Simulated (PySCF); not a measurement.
Work out the structure from these simulated measurements.

Formula: C7H12.

- Rotational structure: rotational constants A, B, C: 3.918, 1.982, 1.461 GHz [GFN2-xTB]
- 13C NMR: chemical shifts (computed TMS as zero) by class: 150.8 (1 C), 144.2 (1 C), 31.2 (1 C), 28.7 (1 C), 25.5 (1 C), 15.9 (1 C), 15.1 (1 C) ppm [GIAO PBE0/pcSseg-1]
- UV, first state: lowest singlet excitation: 6.10 eV (203 nm, f = 0.017) [TDDFT PBE0/def2-SVPD]
- Dipole: 0.31 D [PBE0/def2-SVPD]
- 1H NMR: chemical shifts (computed TMS as zero) by class: 2.34 (2 H), 2.27 (2 H), 2.14 (2 H), 1.79 (3 H), 1.04 (3 H) ppm [GIAO PBE0/pcSseg-1]
- UV, strongest line: among the 6 lowest singlet transitions: S4 at 7.08 eV (175 nm, f = 0.233) [TDDFT PBE0/def2-SVPD]
- Triplet: lowest triplet excitation (Tamm–Dancoff): 4.34 eV [TDA PBE0/def2-SVPD]
- Polarisability: 83.2 au [PBE0/def2-SVPD]

Gas-phase values; electronic properties from PySCF, density fitting. Levels stand in brackets. One conformer (not necessarily the lowest) at the GFN2-xTB geometry, without solvent, vibrations or thermal averaging. Each NMR value is the plain mean over a class of atoms that symmetry, rotation or inversion makes alike.

**Question.** What is the compound? Reason from the data.

**Answer.** Numbering: `[CH3:1][CH2:2][C:3]1=[C:4]([CH3:5])[CH2:6][CH2:7]1`. Its formula, C7H12, gives 2 degrees of unsaturation: 1 ring and 1 π bond in the structure found. 7 carbons fall into 7 classes; from least to most shielded: fully substituted alkene carbon [C3] (150.8 ppm), fully substituted alkene carbon [C4] (144.2 ppm), allylic carbon [C6] (31.2 ppm), allylic carbon [C7] (28.7 ppm), allylic carbon [C2] (25.5 ppm), allylic carbon [C5] (15.9 ppm), methyl carbon [C1] (15.1 ppm). Hydrogen classes from least to most shielded: 2 H on an allylic carbon, C7 (2.34 ppm), 2 H on an allylic carbon, C6 (2.27 ppm), 2 H on an allylic carbon, C2 (2.14 ppm), 3 H on an allylic carbon, C5 (1.79 ppm), 3 H on a methyl carbon, C1 (1.04 ppm). The optimised geometry has point group C1 and is an asymmetric top. Structure: `CCC1=C(C)CC1`. Computed isomers that give other values at the same levels: `CC[C@@H]1CC12CC2` (13C chemical shifts (computed TMS as zero) by class: 31.1 (1 C), 24.5 (1 C), 16.8 (1 C), 16.6 (1 C), 15.6 (1 C), 9.6 (1 C), 6.5 (1 C) ppm); `C=CCC1CCC1` (13C chemical shifts (computed TMS as zero) by class: 146.8 (1 C), 121.4 (1 C), 49.8 (1 C), 34.8 (1 C), 27.8 (2 C), 16.7 (1 C) ppm); `C[C@@H]1C[C@@]12C[C@@H]2C` (13C chemical shifts (computed TMS as zero) by class: 23.7 (1 C), 20.2 (1 C), 19.5 (1 C), 17.3 (1 C), 16.1 (1 C), 14.3 (1 C), 13.4 (1 C) ppm). The assignments are read from this structure; whether some other isomer fits the data as well wasn't checked.

The values belong to the conformer `[CH3:1][CH2:2][C:3]1=[C:4]([CH3:5])[CH2:6][CH2:7]1`: C1–C2–C3–C4 -116°.

Wall-clock times with 19 atoms in the input: PBE0/pcSseg-1 NMR shielding (4 runs), 23 to 63 s each; TDDFT PBE0/def2-SVPD, 43 s. They ran on one thread of Arm Neoverse V2 or Intel Xeon at 2.5 GHz (where recorded). Each time covers all that its run computed. Some hosts were shared with other jobs, which can slow a run.
